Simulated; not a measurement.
`B[SiH](F)[SiH2]N` + `C[SiH](F)CS` → `N[SiH2][SiH](F)S` + `BC[SiH](C)F`  (redistribution)

Isolated molecules relaxed with PBE0-D4/def2-TZVP; ΔE leaves out vibrations. CCSD(T)/CBS is the MP2 limit (def2-TZVPP, def2-QZVPP) plus CCSD(T) − MP2 in def2-TZVPP, frozen cores. DFT in def2-TZVPP. B3LYP here is the variant with VWN-RPA as its local correlation; programs differ in this. Each species was taken in one conformer, which may not be the lowest.

```
             level  ΔE (kJ/mol)  difference from CCSD(T)/CBS
            PBE-D4       -165.4                          5.2
         r2SCAN-D4       -173.0                         -2.4
           PBE0-D4       -169.2                          1.4
          B3LYP-D4       -167.1                          3.5
           ωB97X-V       -167.4                          3.2
           ωB97M-V       -175.0                         -4.4
            B2PLYP       -170.7                         -0.1
               PBE       -164.1                          6.5
            r2SCAN       -172.8                         -2.2
              PBE0       -168.1                          2.5
             B3LYP       -164.9                          5.7
     HF/def2-TZVPP       -164.2                          6.4
    MP2/def2-TZVPP       -180.8                        -10.2
SCS-MP2/def2-TZVPP       -172.8                         -2.2
   CCSD/def2-TZVPP       -167.5                          3.1
CCSD(T)/def2-TZVPP       -169.2                          1.4
     HF/def2-QZVPP       -164.0                          6.6
    MP2/def2-QZVPP       -181.5                        -10.9
SCS-MP2/def2-QZVPP       -173.6                         -3.0
      HF/CBS(def2)       -164.0                          6.6
     MP2/CBS(def2)       -182.1                        -11.5
    CCSD/CBS(def2)       -168.8                          1.8
       CCSD(T)/CBS       -170.6                            0
```

Largest T1 diagnostic among the species: 0.013.

From PBE to PBE0 (25 % exact exchange), in def2-TZVPP and without D4, ΔE moves by −4.0 kJ/mol. In def2-TZVPP, CCSD(T) changes the Hartree–Fock value by −5.1 kJ/mol (the triples alone add −1.7 kJ/mol) and MP2 changes it by −16.6 kJ/mol.

CCSD(T)/CBS has its own doubt, a few kJ/mol and more with outer-core shells, so smaller differences from it don't rank the levels.

Wall-clock times of runs on species here (11 to 13 atoms): PBE-D4/def2-TZVPP single point (4 runs), 3 to 3.2 s each; r2SCAN-D4/def2-TZVPP single point (4 runs), 5.5 to 6.5 s each; B3LYP-D4/def2-TZVPP single point (4 runs), 6 to 7 s each; wB97M-V/def2-TZVPP single point (4 runs), 14 to 15 s each; MP2/def2-QZVPP single point (4 runs), 27 to 41 s each; CCSD(T)/def2-TZVPP single point (4 runs), 3.5 to 4.2 min each. They ran on 4 threads of Arm Neoverse V1. The hosts were shared, and the program was a development build.
